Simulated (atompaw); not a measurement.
Plane-wave convergence, PAW (atompaw) potential for Ho (Z = 67)

| Item | Value |
| --- | --- |
| Element | Ho (Z = 67) |
| Generator | atompaw 4.2.0.5 |
| Type | PAW |
| Functional | PBEsol |
| Relativity | scalar-relativistic |
| Frozen core | [Kr] |
| Valence charge | 31 |
| Reference configuration | 4d10 4f10 5s2 5p6 5d1 6s2 6p0 |
| Partial waves | 5s (bound): rc 2.05 bohr; 6s (bound): rc 2.40 bohr; 5p (bound): rc 2.40 bohr; 6p (bound, empty): rc 2.40 bohr; 4d (bound): rc 0.75 bohr; 5d (bound): rc 2.40 bohr; 4f (bound): rc 0.85 bohr; 4f channel at -0.1 Ry: rc 0.85 bohr |
| Local potential | bessel scheme, radius 2.25 bohr |
| Core correction | smooth core density matched at 1.80 bohr |
| Augmentation charge | sinc compensation charge, radius 2.15 bohr; PAW radius 2.40 bohr; waves and projectors: custom rrkj vanderbiltortho |

The pseudo-atom Hamiltonian at the reference potential is diagonalised in spherical Bessel functions j_l(qr) that vanish at 20 bohr, with q² up to the cutoff. All-electron valence levels (Ry): 5s -4.0010, 6s -0.3203, 5p -2.1424, 6p -0.0964, 4d -12.2148, 5d -0.1633, 4f -0.6902.

Task: How do the lowest levels (Ry) of each channel move with the cutoff, and are there ghosts?

Result:

```csv
cutoff (Ry),s #1,s #2,s #3,p #1,p #2,d #1,d #2,f #1,f #2,Σ f·Δε (mRy)
8,-3.9728,-0.2756,0.0079,-2.1077,-0.0753,-0.1153,0.0552,0.0987,0.2121,129282.0
15,-4.0004,-0.3166,0.0021,-2.1420,-0.0884,-0.1613,0.0519,0.0987,0.2120,128432.5
25,-4.0009,-0.3201,0.0015,-2.1424,-0.0962,-0.1632,0.0518,0.0987,0.2119,128402.0
35,-4.0009,-0.3203,0.0015,-2.1424,-0.0963,-0.1633,0.0518,0.0987,0.2119,128400.2
50,-4.0010,-0.3203,0.0015,-2.1424,-0.0963,-2.2747,-0.1633,0.0987,0.2118,107285.4
70,-4.0010,-0.3203,0.0015,-2.1424,-0.0963,-7.3423,-0.1633,0.0987,0.2117,56610.0
100,-4.0010,-0.3203,0.0015,-2.1424,-0.0963,-10.8300,-0.1633,0.0983,0.1671,21728.2
140,-4.0010,-0.3203,0.0015,-2.1424,-0.0963,-12.0659,-0.1633,-0.5647,0.0988,2739.9
180,-4.0010,-0.3203,0.0015,-2.1424,-0.0963,-12.2048,-0.1633,-0.6826,0.0988,171.6
260,-4.0010,-0.3203,0.0015,-2.1424,-0.0963,-12.2118,-0.1633,-0.6884,0.0988,43.0
400,-4.0010,-0.3203,0.0015,-2.1424,-0.0963,-12.2146,-0.1633,-0.6900,0.0988,0.0
```

Result: no extra level below or beside the all-electron valence levels (s, p, d, f tested); 10 mRy is reached at 300 Ry and 1 mRy at over 300 Ry.

Time and hardware: the atompaw run behind this took 12 s (wall time) on one thread (processor not recorded).
